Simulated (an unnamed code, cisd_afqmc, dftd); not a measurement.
System: C2H4Cl2, charge 0, singlet. C2H4Cl2 (1,1-dichloroethane, SMILES ClC(C)Cl).
B3LYP-D3(BJ)/def2-TZVP minimum from the unnamed code:
```
C
H 1 1.0842
C 1 1.5083 2 112.86
H 3 1.0887 1 110.48 2 -180.00
H 3 1.0903 4 109.02 1 -120.46
H 3 1.0903 4 109.02 5 -119.09
Cl 1 1.7967 2 105.83 3 121.44
Cl 1 1.7967 2 105.83 3 -121.44
```

Property: enthalpy of formation at 298 K (by atomisation, with harmonic B3LYP-D3(BJ) thermal terms and the atoms' measured values of the G2/97 table; no spin-orbit terms), in kcal/mol. Open shells are spin-unrestricted; no spin-orbit coupling. Correlated methods leave the cores frozen. Rows without X2C or -DK are non-relativistic. The Monte Carlo rows (phaseless AFQMC, CISD trial, step 0.005/hartree) carry one-sigma bars that omit the constraint's bias. Outlying blocks are dropped, and bars are widened where a walk drifts. Over all cases where full CI ran beside it in this data, AFQMC minus full CI had a median of +0.1 mEh and passed +0.4 mEh in a tenth of the cases. CBS(X,Y): correlation extrapolated as X^-3, Hartree-Fock from the larger set. A bracket is a step between two methods taken in the basis named. Functionals run without relativity, which enters their misses. Double hybrids freeze cores in their MP2 part. '+ core + X2C': CCSD(T) terms for core correlation (cc-pwCVTZ, 1s frozen past Ne) and scalar relativity (cc-pVTZ-DK). For partners of very few electrons the exact lower level stands in for a higher one.

Measured: -30.4 kcal/mol, -127.4 kJ/mol (Active Thermochemical Tables 1.112 (ions: stationary electron), as tabulated in the package chemicals); atomic spin-orbit terms, which the calculations lack, would raise the computed values.

```csv
level,program,enthalpy of formation at 298 K (kcal/mol),error against that value
HF/cc-pV(Q+d)Z,unnamed code,147.1,177.5
PBE-D4/def2-TZVPD,unnamed code + dftd4,-50.0,-19.6
PBE/def2-TZVPD,unnamed code,-46.0,-15.6
r2SCAN-D4/def2-TZVPD,unnamed code + dftd4,-35.7,-5.3
B2PLYP-D4/def2-TZVPD,unnamed code + dftd4,-24.4,6.0
B2PLYP/def2-TZVPD,unnamed code,-21.6,8.8
CCSD/cc-pV(T+d)Z,unnamed code,-3.1,27.3
CCSDT(Q)/cc-pV(D+d)Z,unnamed code,17.8,48.2
AFQMC/CISD/cc-pV(T+d)Z,cisd_afqmc,-14.5 ± 0.3,15.9
"CCSD(T)/CBS(cc-pV(T+d)Z,cc-pV(Q+d)Z) + [AFQMC/CISD - CCSD(T)]/cc-pV(T+d)Z + core + X2C",unnamed code + cisd_afqmc,-34.5 ± 0.3,-4.1
"CCSD(T)/CBS(cc-pV(T+d)Z,cc-pV(Q+d)Z) + [CCSDT(Q) - CCSD(T)]/cc-pV(D+d)Z + core + X2C",unnamed code,-34.8,-4.4
```

The highest level lies far from the tabulated value, which was not checked at its source: missing terms (atomic spin-orbit coupling among them) or a fault of the table are possible.
